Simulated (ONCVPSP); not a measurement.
# u(r) = r·R(r): atom against pseudo-atom (Cm)

Columns: radius, all-electron u(r) and pseudo u(r) of the 6d shell (level -8.09 eV) of curium in the configuration [Xe] 4f14 5d10 5f7 6s2 6p6 6d1 7s1; LDA (Perdew-Wang 92), scalar-relativistic, ONCV scheme, ONCVPSP 4.0.1.

| r (bohr) | all-electron | pseudo |
| --- | --- | --- |
| 0.163 | 0.0489 | 0.0016 |
| 0.325 | 0.1150 | 0.0122 |
| 0.488 | -0.1816 | 0.0390 |
| 0.650 | -0.2827 | 0.0850 |
| 0.813 | -0.1838 | 0.1500 |
| 0.975 | -0.0034 | 0.2289 |
| 1.138 | 0.1827 | 0.3155 |
| 1.300 | 0.3393 | 0.4010 |
| 1.463 | 0.4597 | 0.4791 |
| 1.625 | 0.5444 | 0.5435 |
| 1.788 | 0.6000 | 0.5922 |
| 1.950 | 0.6319 | 0.6237 |
| 2.113 | 0.6458 | 0.6398 |
| 2.275 | 0.6462 | 0.6425 |
| 2.438 | 0.6365 | 0.6346 |
| 2.600 | 0.6197 | 0.6188 |
| 2.763 | 0.5977 | 0.5974 |
| 2.925 | 0.5724 | 0.5723 |
| 3.088 | 0.5447 | 0.5447 |
| 3.250 | 0.5159 | 0.5159 |
| 3.413 | 0.4864 | 0.4864 |
| 3.575 | 0.4570 | 0.4570 |
| 3.738 | 0.4278 | 0.4278 |
| 3.900 | 0.3994 | 0.3994 |
| 4.063 | 0.3717 | 0.3717 |
| 4.225 | 0.3452 | 0.3452 |

(1) How many radial nodes do the two functions have?

(2) At about which radius was the pseudo-wave matched?

(3) Is the pseudo-wave norm-conserving?

## Answers

(1) The all-electron 6d function has n − l − 1 = 3 (the table is too coarse to show those close to the nucleus); the pseudo-wave has 0, since the states of the same l below it are removed with the core.

(2) 3.25 bohr. The columns agree to 0.0005 from 2.76 bohr on; several derivatives are matched, so the curves merge somewhat inside the radius.

(3) Yes: the ONCV scheme keeps the norm inside the radius equal to the all-electron one, which fixes the energy derivative of the logarithmic derivative at the level.

The ONCVPSP run behind this took 4.6 s on one thread (processor not recorded). The command was `oncvpsp.x < Cm.dat > Cm.out`.
